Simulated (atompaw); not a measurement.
LDA (PW92) PAW (atompaw) dataset for germanium, scalar-relativistic all-electron reference.

germanium, PAW, made with atompaw 4.2.0.5 (LDA (PW92), scalar-relativistic). Core [Ne], reference 3s2 3p6 3d10 4s2 4p2. Waves: 3s (bound); 4s (bound); 3p (bound); 4p (bound); 3d (bound); 3d channel at 1.3 Ry. Local part: bessel scheme, radius 1.25 bohr. Core correction: smooth core density matched at 0.85 bohr. Augmentation charge: sinc compensation charge, radius 1.00 bohr; PAW radius 1.40 bohr; waves and projectors: bloechl.

Question: Is a potential produced?

Answer: No. atompaw 4.2.0.5 stopped with "atompaw: terminating projector 1000": the iteration for the Blöchl projector did not settle.

Run time: the atompaw run behind this lasted 5 s of wall time on one thread (processor not recorded).
